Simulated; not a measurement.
Consider the substitution at a C–Si bond: `NC[SiH2][NH][AlH2]` + `NBO` → `NBOCN` + `[AlH2][NH][SiH3]`.

Computed with an electronic-structure code on PBE0-D4/def2-TZVP structures; ΔE is electronic, products minus reactants. CCSD(T)/CBS adds triple-zeta CCSD(T) − MP2 to the extrapolated MP2 energy (def2 sets, frozen cores). This one scheme is used for every species. DFT in def2-TZVPP. B3LYP here is the variant with VWN-RPA as its local correlation; programs differ in this. One conformer a species, not always the lowest.

```tsv
level	ΔE (kJ/mol)	difference from CCSD(T)/CBS
PBE0-D4	55.4	-1.3
B3LYP-D4	50.8	-5.9
ωB97M-V	54.3	-2.4
B3LYP	47.6	-9.1
HF/def2-TZVPP	38.2	-18.5
CCSD(T)/def2-TZVPP	52.2	-4.5
HF/def2-QZVPP	38.4	-18.3
MP2/def2-QZVPP	60.7	4.0
SCS-MP2/def2-QZVPP	54.6	-2.1
HF/CBS(def2)	38.4	-18.3
CCSD(T)/CBS	56.7	0
```

Largest T1 diagnostic among the species: 0.012.

The D4 term adds +3.2 kJ/mol with B3LYP and +1.8 kJ/mol with PBE0; it sums over pairs of atoms, weighted by their polarisabilities, and B3LYP, whose exchange is more repulsive, gets the larger term. In def2-TZVPP, CCSD(T) changes the Hartree–Fock value by +14.0 kJ/mol (the triples alone add +0.8 kJ/mol) and MP2 changes it by +19.8 kJ/mol.

CCSD(T)/CBS has its own doubt, a few kJ/mol and more with outer-core shells, so smaller differences from it don't rank the levels.

Wall times of runs on species here (7 to 14 atoms): PBE0-D4/def2-TZVPP single point (4 runs), 1.8 to 4.5 s each; B97M-V/def2-TZVPP single point (3 runs), 3.8 to 8.5 s each; MP2/def2-QZVPP single point (3 runs), 18 to 36 s each; PBE0-D4/def2-TZVP vibrational analysis (3 runs), 62 s to 2.2 min each. They ran on 2 to 4 threads of Arm Neoverse V1 (where recorded). Some hosts were shared with other jobs. The program was a development build.
